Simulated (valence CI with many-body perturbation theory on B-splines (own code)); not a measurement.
**Energy levels of Cn47+**

Computed by configuration interaction combined with many-body perturbation theory (CI+MBPT): five valence electrons over a frozen Dirac-Fock core [Kr] 4d10 4f14, a basis of 11 s, 11 p, 10 d, 8 f, 5 g, 2 h functions for each j, with the one-electron correlation potential Σ1 (screened to all orders), the two-electron term Σ2, the three-electron term Σ3, Breit, model QED; selected single and double excitations, second order for the rest, scaled by the run's own slope (own B-spline code, finite nucleus).

No measured spectrum was set against this ion. As an estimate, large intervals hold to a few tenths of a per cent, small ones and those within an open d or f shell to about a per cent. The list stops below the first excitations out of the core. The start configuration was taken from a lighter ion of the sequence.

Levels 1 to 6 of 6, with energies above the lowest level, (5s^2 5p1/2^2 5p3/2) J=3/2. "Leading %" is the weight of the configuration and term that name the level; weights of strongly mixed levels are sums over their largest components and can fall short. In the jj column 3d3/2^4 stands for four electrons in 3d with j = 3/2. Lifetimes count E1, E2, E3, M1 and M2 decay at the calculated energies, and are blank where another channel may lead or the interval is too uncertain; long ones can be off by a factor of two.

| No. | Configuration | Term | J | E (cm⁻¹) | Leading % | g | Second component | Lifetime | Leading jj |
| --- | --- | --- | --- | --- | --- | --- | --- | --- | --- |
| 1 | 5s2 5p3 | 2P° | 3/2 | 0 | 49 | 1.338 | 27 % 5s2 5p3 2D° |  | 5s^2 5p1/2^2 5p3/2 (100 %) |
| 2 | 5s2 5p2 5d | 2D | 3/2 | 1369800 | 43 | 0.789 | 32 % 5s2 5p2 5d 4F | 17.0 ps | 5s^2 5p1/2^2 5d3/2 (100 %) |
| 3 | 5s2 5p2 5d | 2D | 5/2 | 1781300 | 36 | 1.199 | 19 % 5s2 5p2 5d 4D | 1.19 ps | 5s^2 5p1/2^2 5d5/2 (99 %) |
| 4 | 5s2 5p3 | 4S° | 3/2 | 2120700 | 55 | 1.463 | 44 % 5s2 5p3 2D° | 6.03 ns | 5s^2 5p1/2 5p3/2^2 (100 %) |
| 5 | 5s2 5p3 | 2D° | 5/2 | 2155600 | 100 | 1.195 |  | 10.3 ns | 5s^2 5p1/2 5p3/2^2 (100 %) |
| 6 | 5s2 5p3 | 2P° | 1/2 | 2205300 | 100 | 0.658 |  | 7.31 ns | 5s^2 5p1/2 5p3/2^2 (100 %) |

The ionisation energy to 5s2 5p2 3P_0 of the next ion comes out as 1982.1 eV. All 6 levels together are meant to be complete up to 3021800 cm⁻¹.

The calculation behind this took 2.4 min of wall time on one thread of Intel Xeon Platinum 8259CL (Skylake/Cascade Lake). The host was shared with other jobs.
